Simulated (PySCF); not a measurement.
A species of formula C6H8O3 has this rotational fingerprint, computed with PBE0/pcSseg-1 in PySCF (dipole) on a GFN2-xTB geometry, gas phase:

```
Rotational constants : A = 3918, B = 1084, C = 993.2 MHz
Dipole components    : |μa| = 1.13 D, |μb| = 1.60 D, |μc| = 2.12 D
Inertial defect      : -86.42 u·Å²
κ                    : -0.94
```

**Question.** Which candidate fits, each taken in the one conformer that was computed?
A. `[O:1]=[CH:2][O:3][C@@H:4]1[CH2:5][CH2:6][C@H:7]2[O:8][C@@H:9]12` with O1–C2–O3–C4 0°, C2–O3–C4–C5 -120°, O3–C4–C5–C6 -88°, C4–C5–C6–C7 -28°, C5–C6–C7–O8 -45°, C6–C7–O8–C9 98°
B. `[CH2:1]=[CH:2][O:3]/[CH:4]=[C:5](\[CH3:6])[O:7][CH:8]=[O:9]` with C1–C2–O3–C4 -179°, C2–O3–C4–C5 -179°, C4–C5–O7–C8 2°, C5–O7–C8–O9 0°
C. `[O:1]=[CH:2][O:3][C:4]1=[CH:5][O:6][CH2:7][CH2:8][CH2:9]1` with O1–C2–O3–C4 1°, C2–O3–C4–C5 -5°, C4–C5–O6–C7 -9°, C5–O6–C7–C8 41°, O6–C7–C8–C9 -61°, C7–C8–C9–C4 47°
D. `[CH2:1]=[C:2]1[C@@H:3]([C:4](=[O:5])[OH:6])[C@H:7]1[O:8][CH3:9]` with C2–C3–C4–O5 23°, C3–C4–O6–H 179°, C3–C7–O8–C9 -80°

**Answer.** A. It is O=CO[C@@H]1CC[C@H]2O[C@@H]12, a near-prolate asymmetric top, point group C1. The candidates at the same level (rigid rotor, commonest isotopes):

```csv
SMILES,A (MHz),B (MHz),C (MHz),μa (D),μb (D),μc (D),Δ (u·Å²),point group,rotor
O=COC1=COCCC1,3744,1118,887.3,2.18,2.70,0.25,-17.28,C1,asymmetric top
O=CO[C@@H]1CC[C@H]2O[C@@H]12,3918,1084,993.2,1.13,1.60,2.12,-86.42,C1,near-prolate asymmetric top
C=C1[C@@H](C(=O)O)[C@H]1OC,1861,1588,1061,0.24,0.38,2.32,-113.30,C1,asymmetric top
C=CO/C=C(\C)OC=O,2985,884.2,685.1,0.24,1.03,0.06,-3.19,near Cs,asymmetric top
```

`O=COC1=COCCC1` has C 11 % too low; `C=C1[C@@H](C(=O)O)[C@H]1OC` has A 53 % too low; `C=CO/C=C(\C)OC=O` has C 31 % too low. No structure here is proved a minimum.

Cost: 4 timed runs behind this (PBE0/pcSseg-1 NMR shielding; inputs of 17 atoms) took 15 to 53 s of wall time each, on one thread of Arm Neoverse N1 or Intel Xeon Platinum 8259CL (where recorded). Some hosts were shared with other jobs, which can slow a run.
